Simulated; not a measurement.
The krypton ion Kr4+, 32 electrons, occupied as [Ar] 3d10 4s2 4p2. Calculated with a radial shooting solver on a logarithmic mesh with Libxc functionals: Dirac Kohn-Sham, PBE, spin-unpolarised, spherical densities, finite nucleus; open shells fill j = l - 1/2 first; Fermi nuclear charge, rms radius 4.1884 fm.

Normalised radial functions P(r) = r R(r) (large component), r in bohr:

| r | 3p3/2 | 3d5/2 | 4p1/2 |
|---|---|---|---|
| 0.001816 | 0.0018 | 0.0000 | 0.0012 |
| 0.002346 | 0.0029 | 0.0000 | 0.0018 |
| 0.003055 | 0.0049 | 0.0000 | 0.0028 |
| 0.003977 | 0.0081 | 0.0000 | 0.0042 |
| 0.005138 | 0.0132 | 0.0001 | 0.0064 |
| 0.00669 | 0.0217 | 0.0002 | 0.0100 |
| 0.008642 | 0.0348 | 0.0005 | 0.0153 |
| 0.01125 | 0.0560 | 0.0010 | 0.0237 |
| 0.01465 | 0.0889 | 0.0022 | 0.0364 |
| 0.01893 | 0.1368 | 0.0044 | 0.0545 |
| 0.02465 | 0.2082 | 0.0091 | 0.0811 |
| 0.03209 | 0.3070 | 0.0185 | 0.1172 |
| 0.04146 | 0.4301 | 0.0359 | 0.1614 |
| 0.05398 | 0.5764 | 0.0689 | 0.2124 |
| 0.07029 | 0.7159 | 0.1276 | 0.2584 |
| 0.0908 | 0.7958 | 0.2222 | 0.2799 |
| 0.1182 | 0.7485 | 0.3724 | 0.2513 |
| 0.1527 | 0.5066 | 0.5761 | 0.1502 |
| 0.1989 | 0.0300 | 0.8337 | -0.0334 |
| 0.259 | -0.5968 | 1.0961 | -0.2562 |
| 0.3345 | -1.1594 | 1.2859 | -0.4208 |
| 0.4356 | -1.4618 | 1.3372 | -0.4267 |
| 0.5672 | -1.3680 | 1.2053 | -0.2052 |
| 0.7326 | -0.9922 | 0.9370 | 0.1803 |
| 0.954 | -0.5395 | 0.6050 | 0.6041 |
| 1.242 | -0.2126 | 0.3154 | 0.8705 |
| 1.605 | -0.0593 | 0.1298 | 0.8648 |
| 2.089 | -0.0097 | 0.0366 | 0.6190 |
| 2.699 | -0.0009 | 0.0070 | 0.3201 |
| 3.514 | 0.0000 | 0.0007 | 0.1072 |
| 4.576 | 0.0000 | 0.0000 | 0.0210 |

3p3/2: eigenvalue -248.89 eV, 1 radial node at r = 0.202 bohr, <r> = 0.543 bohr, 90 % of the charge inside 0.827 bohr. 3d5/2: eigenvalue -137.06 eV, 0 radial nodes, <r> = 0.554 bohr, 90 % of the charge inside 0.905 bohr. 4p1/2: eigenvalue -56.962 eV, 2 radial nodes at r = 0.191, 0.656 bohr, <r> = 1.58 bohr, 90 % of the charge inside 2.32 bohr.

Time and hardware: the run behind this needed 0.14 s on one thread of Intel Xeon Platinum 8259CL. The host was shared with other jobs, which can slow a run.
